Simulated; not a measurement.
Neutral moscovium, configuration [Rn] 5f14 6d10 7s1 7p3 6f1 (a chosen configuration; the ground configuration is not known). All-electron calculation, scalar-relativistic Kohn-Sham, LDA (Slater exchange, Perdew-Wang correlation), spin-polarised, spherical densities, point nucleus; open shells are filled with parallel spins first (spin-orbit coupling, left out, can overturn this in heavy ions). Program: a radial shooting solver on a logarithmic mesh with Libxc functionals.

Local quantities along the radius. ELF = 1/(1 + alpha^2) is the electron localisation function; alpha = (tau - tau_W)/tau_unif compares the Pauli kinetic energy density with that of the uniform gas (summed over spins). tau is taken from the large components.

```
   r/bohr * ELF (the largest magnitude, 1, reaches the edge; | marks zero)
0.0005249 |                                                      *
0.0007585 |                                                      *
 0.001105 |                                                      *
 0.001596 |                                                      *
 0.002306 |                                                      *
 0.003359 |                                                      *
 0.004853 |                                                    *
 0.007011 |                                           *
  0.01013 |                      *
  0.01475 |                   *
  0.02132 |                                   *
   0.0308 |                                        *
  0.04486 |                       *
  0.06481 |                        *
  0.09365 |                                     *
   0.1353 |                   *
   0.1971 |                                  *
   0.2847 |                           *
   0.4114 |                        *
   0.5992 |                                *
   0.8657 |                       *
    1.251 |                               *
    1.807 |                       *
    2.632 |                             *
    3.803 |                              *
    5.495 | *
    8.003 *
    11.56 |*
    16.71 |*
    24.14 *
    35.16 *
```

On this mesh the ELF has minima near r = 0.012, 0.054, 0.14, 0.34, 0.87, 1.8 bohr, which separate the shells, and maxima near 0.031 (0.75), 0.094 (0.69), 0.24 (0.69), 0.49 (0.64), 1.3 (0.57), 3.2 (0.61).

Timing: the run behind this needed 0.59 s (wall time) on one thread (processor not recorded).
